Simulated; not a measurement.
All-electron atom: Sr36+ in 1s1 2p1 (not the ground configuration).

All-electron calculation, scalar-relativistic Kohn-Sham, PBE, spin-polarised, spherical densities, point nucleus; open shells are filled with parallel spins first (spin-orbit coupling, left out, can overturn this in heavy ions). Program: a radial shooting solver on a logarithmic mesh with Libxc functionals.

Energy parts (hartree):
| part | energy |
|---|---|
| total | -910.14235 |
| kinetic | 942.87095 |
| electron-nucleus | -1861.75583 |
| Hartree | 24.85775 |
| exchange-correlation | -16.11522 |

Orbitals (lengths in bohr, moments of r in powers of bohr; <r^-3> diverges for s and p1/2):
1s up: occ. 1; eigenvalue (hartree) -718.5898; <r^4> 0.00001015; <r> 0.03853; <r^2> 0.001995
2p up: occ. 1; eigenvalue (hartree) -171.1217; <r^4> 0.0008412; <r> 0.1324; <r^-3> 2379; <r^2> 0.02112

The highest occupied level is 2p up at -4656.5 eV. The density falls to 0.001 e/bohr^3 at r = 0.48 bohr. Spin moment in Bohr magnetons: 2.

The calculation behind this needed 0.05 s of wall time on one thread of Arm Neoverse N1. The host was shared, so the time is rough.
